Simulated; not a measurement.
Consider the ligand exchange at the Si–C bond: `F[Si@H](Cl)[C@H]1BO1` + NH₃ → `N[SiH](F)Cl` + `B1CO1`.

Gas-phase electronic energies from the program, PBE0-D4/def2-TZVP geometries. CCSD(T)/CBS is the MP2 limit (def2-TZVPP, def2-QZVPP) plus CCSD(T) − MP2 in def2-TZVPP, frozen cores. This one scheme is used for every species. DFT in def2-TZVPP. B3LYP here is the variant with VWN-RPA as its local correlation; programs differ in this. Each species was taken in one conformer, which may not be the lowest.

`F[Si@H](Cl)[C@H]1BO1`:

Z-matrix (Å, degrees):
```
Si
Cl 1 2.040
C 1 1.844 2 107.8
F 1 1.590 2 107.6 3 -120.3
H 1 1.476 2 110.0 3 122.5
B 3 1.520 1 123.4 2 108.2
O 3 1.524 1 114.2 2 166.9
H 3 1.090 1 117.7 2 -59.0
H 6 1.182 3 157.3 1 -86.1
```

NH₃:

```xyz
4

N     0.015   -0.134   -0.247
H    -0.605   -0.606    0.400
H     0.921   -0.071    0.201
H    -0.331    0.811   -0.354
```

`N[SiH](F)Cl`:

```xyz
7

N    -0.392   -0.760    0.647
Si    0.191    0.360   -0.469
F     1.778    0.501   -0.496
Cl   -0.522    2.197    0.053
H    -0.502   -0.538    1.623
H    -0.342   -1.751    0.479
H    -0.210   -0.010   -1.836
```

`B1CO1`:

Cartesian coordinates in Å:
```
B -0.084 -0.707 0.499
C 0.159 0.590 -0.236
O -0.629 -0.597 -0.706
H -0.036 -1.517 1.360
H 1.050 0.762 -0.833
H -0.461 1.469 -0.084
```

CCSD(T)/CBS gives -67.3 kJ/mol.

(1) Another level gave -65.3 kJ/mol. Which?
A. B3LYP/def2-TZVPP
B. PBE-D4/def2-TZVPP
C. PBE0-D4/def2-TZVPP
D. HF/def2-TZVPP

Largest T1 diagnostic among the species: 0.016.

## Answers

(1) C. PBE0-D4 -65.3, B3LYP -71.8, PBE-D4 -60.0, HF/def2-TZVPP -83.0 kJ/mol.

The D4 term adds +4.1 kJ/mol with B3LYP and +2.6 kJ/mol with PBE0; it sums over pairs of atoms, weighted by their polarisabilities, and B3LYP, whose exchange is more repulsive, gets the larger term. From PBE to PBE0 (25 % exact exchange), in def2-TZVPP and without D4, ΔE moves by −5.3 kJ/mol. In def2-TZVPP, CCSD(T) changes the Hartree–Fock value by +15.9 kJ/mol (the triples alone add +3.1 kJ/mol) and MP2 changes it by +14.6 kJ/mol.

CCSD(T)/CBS has its own doubt, a few kJ/mol and more with outer-core shells, so smaller differences from it don't rank the levels.

Wall times of runs on species here (4 to 9 atoms): PBE-D4/def2-TZVPP single point (4 runs), 1.1 to 4.1 s each on 2 to 4 threads; PBE0-D4/def2-TZVPP single point (4 runs), 0.46 to 4.6 s each on 2 to 4 threads; CCSD(T)/def2-QZVPP single point, 10 s on 2 threads; MP2/def2-QZVPP single point (3 runs), 5.5 to 24 s each on 2 to 4 threads; PBE0-D4/def2-TZVP vibrational analysis (3 runs), 7.5 s to 2.3 min each on 2 threads; CCSD(T)/def2-TZVPP single point (4 runs), 1.6 s to 2.9 min each on 2 to 4 threads. They ran on various AMD EPYC and Arm Neoverse processors (where recorded). Some hosts were shared, and the program was a development build.
